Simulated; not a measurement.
Species: Rg. Configuration: [Rn] 5f14 6d10 7d1 (a chosen configuration; the ground configuration is not known).

Method: scalar-relativistic Kohn-Sham, PBE, spin-polarised, spherical densities, point nucleus; open shells are filled with parallel spins first (spin-orbit coupling, left out, can overturn this in heavy ions); computed with a radial shooting solver on a logarithmic mesh with Libxc functionals.

Energy parts (hartree):
part                        energy
total                  -45923.6470
kinetic                 61410.1215
electron-nucleus      -123018.5762
Hartree                 16357.5974
exchange-correlation     -672.7898

Orbitals (lengths in bohr, moments of r in powers of bohr):
| orbital | occ. | eigenvalue (hartree) | <r^4> | <r^2> |
|---|---|---|---|---|
| 1s up | 1 | -6944.032 | 6.430e-08 | 0.0001430 |
| 1s down | 1 | -6944.032 | 6.430e-08 | 0.0001430 |
| 2s up | 1 | -1407.761 | 7.886e-06 | 0.002086 |
| 2s down | 1 | -1407.761 | 7.886e-06 | 0.002086 |
| 2p up | 3 | -1055.817 | 9.648e-06 | 0.002181 |
| 2p down | 3 | -1055.817 | 9.648e-06 | 0.002181 |
| 3s up | 1 | -375.9777 | 0.0002819 | 0.01361 |
| 3s down | 1 | -375.9777 | 0.0002819 | 0.01361 |
| 3p up | 3 | -282.1858 | 0.0004215 | 0.01640 |
| 3p down | 3 | -282.1858 | 0.0004215 | 0.01640 |
| 3d up | 5 | -225.8945 | 0.0003396 | 0.01400 |
| 3d down | 5 | -225.8945 | 0.0003396 | 0.01400 |
| 4s up | 1 | -106.7302 | 0.005285 | 0.06091 |
| 4s down | 1 | -106.7302 | 0.005285 | 0.06091 |
| 4p up | 3 | -76.46644 | 0.008661 | 0.07746 |
| 4p down | 3 | -76.46644 | 0.008661 | 0.07746 |
| 4d up | 5 | -55.04265 | 0.01055 | 0.08358 |
| 4d down | 5 | -55.04264 | 0.01055 | 0.08358 |
| 4f up | 7 | -34.99746 | 0.009664 | 0.07579 |
| 4f down | 7 | -34.99745 | 0.009664 | 0.07579 |
| 5s up | 1 | -27.38553 | 0.07724 | 0.2361 |
| 5s down | 1 | -27.38552 | 0.07724 | 0.2361 |
| 5p up | 3 | -17.38196 | 0.1430 | 0.3189 |
| 5p down | 3 | -17.38195 | 0.1430 | 0.3189 |
| 5d up | 5 | -9.62706 | 0.2480 | 0.4114 |
| 5d down | 5 | -9.62705 | 0.2480 | 0.4114 |
| 5f up | 7 | -2.52855 | 0.6575 | 0.6219 |
| 5f down | 7 | -2.52854 | 0.6575 | 0.6219 |
| 6s up | 1 | -4.89506 | 1.401 | 0.9983 |
| 6s down | 1 | -4.89503 | 1.401 | 0.9983 |
| 6p up | 3 | -2.27538 | 3.805 | 1.612 |
| 6p down | 3 | -2.27532 | 3.804 | 1.612 |
| 6d up | 5 | -0.43955 | 25.44 | 3.777 |
| 6d down | 5 | -0.43927 | 25.37 | 3.772 |
| 7s up | 0 | -0.49689 | 68.63 | 6.689 |
| 7s down | 0 | -0.49608 | 68.60 | 6.682 |
| 7p up | 0 | -0.14989 | 595.0 | 18.28 |
| 7p down | 0 | -0.14853 | 484.2 | 17.30 |
| 7d up | 1 | -0.02954 | 20530 | 116.2 |

The highest occupied level is 7d up at -0.804 eV. The configuration is held as typed, so some empty levels lie below it. The density falls to 0.001 e/bohr^3 at r = 4.05 bohr. Summed over all electrons, <r^2> = 183.6 bohr^2, which gives a Langevin (diamagnetic) susceptibility term of -145 x 10^-6 cm^3/mol. Spin moment in Bohr magnetons: 1.

Timing: the run behind this took 0.46 s of wall time on one thread (processor not recorded).
